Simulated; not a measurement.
Which is lower?

Two relaxed structures of C$_{2}$HOSi, doublet (PBE0-D4/def2-TZVP; forces vanish, vibrations not checked).

A:

```csv
atom,x (Å),y (Å),z (Å)
C1,-0.5441,-0.2532,-0.3261
Si2,-2.0652,0.0239,-1.2024
C3,0.4938,-0.4444,0.3036
O4,1.6374,-0.6464,0.8554
H5,1.5584,-0.6926,1.8192
```

B:

```csv
atom,x (Å),y (Å),z (Å)
C1,-0.0042,0.6147,-0.2904
Si2,-1.2570,-0.9987,-0.7028
C3,0.0924,-0.4735,0.5132
O4,-0.3707,0.2165,-1.5744
H5,0.0155,1.6848,-0.0917
```

Computed with an electronic-structure code (basis: def2-TZVPP); correlated methods freeze the cores; orbitals are unrestricted. B3LYP uses VWN-RPA correlation.

Q: Which structure is lower at CCSD(T), and by how much? (To be estimated.)

A: By the calculation: B, by 16.8 kJ/mol (electronic energy, against the other). By their contacts, A is C₂HOSi ([OH][C][C][Si]) and B is C₂HOSi ([C]1[CH]2[O][Si]12).

Q: Do the other methods give the same order? (A judgement: the text doesn't fix the answer.)

A: The calculation gives: Not all: HF gives the other order.

| method | E(B) − E(A) (kJ/mol) |
| --- | --- |
| PBE-D4 | -11.7 |
| r2SCAN-D4 | -18.7 |
| PBE0-D4 | -13.7 |
| B3LYP-D4 | -1.9 |
| wB97M-V | -23.5 |
| HF | 2.6 |
| MP2 | -15.6 |
| CCSD | -12.0 |
| CCSD(T) | -16.8 |

The T1 diagnostic stays at or below 0.029. ⟨S²⟩ of the unrestricted Hartree–Fock references: 0.81 to 0.84 (a pure state has 0.75). The unrestricted reference is spin-contaminated, which hurts MP2 most.

Labels in which every atom is bracketed show which atoms are joined, not bond orders.

For scale, one of the runs: CCSD(T)/def2-TZVPP, 149 basis functions, launched by `dft run in.yaml --threads 2 --pin off --events-out ev --progress --plain --max-ram 4352MiB`. Time: 47 s of wall clock on 2 CPU threads of an Intel Xeon 6975P-C; the host was shared. Peak host memory: 2.4 GiB.
